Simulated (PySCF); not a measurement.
C2H8FNSi2, SMILES N[Si@H]1[SiH2]C[C@@H]1F.

The structure is a stationary point at r2SCAN-D4/def2-SVP. The structure was generated by enumeration; whether it is a known compound was not checked. Other conformers were not sampled.

Two levels are set side by side: PBE/def2-TZVP (PySCF) and r2SCAN/def2-TZVP (PySCF). Same geometry, gas phase. Differences are taken from unrounded values.

| quantity | r2SCAN |
|---|---|
| orbital gap (eV) | 5.12 |
| highest occupied level (eV) | -5.89 |
| lowest empty level (eV) | -0.77 |
| dipole moment (D) | 1.94 |
| mean polarisability (bohr³) | 86.3 |

Task: What does PBE give, and how far is it from r2SCAN? (Estimate from the structure and the level; the computed values follow.)

Result: 
```tsv
quantity	PBE	PBE minus r2SCAN
orbital gap (eV)	4.58	-0.54
highest occupied level (eV)	-5.63	0.26
lowest empty level (eV)	-1.06	-0.29
dipole moment (D)	1.87	-0.07
mean polarisability (bohr³)	88.9	2.6
```

Rough cost on one machine, each run with all the roots and properties that it gave: r2SCAN against PBE about 3 times.
